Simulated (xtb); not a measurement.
Se(SH)(SMe) (CH₄S₂Se), SMILES CS[Se]S. All values are semi-empirical tight-binding results from xtb (GFN2-xTB unless named), good for trends rather than for accurate numbers. The structure is a stationary point at GFN2-xTB. This is a generated structure with no PubChem entry under its InChIKey; it may be hypothetical. One conformer was computed; it need not be the lowest.

Computed properties:
```yaml
orbital_gap: 3.44 eV
zero_point_energy: 29.3 kcal/mol
G − E(el) at 298.15 K (modified RRHO): 8.8 kcal/mol
static polarisability (D4 model): 82.9 bohr³
solvation energy, GFN2-xTB/ALPB(water): -0.2 kcal/mol
solvation energy, GFN2-xTB/ALPB(ch2cl2): -6.3 kcal/mol
```
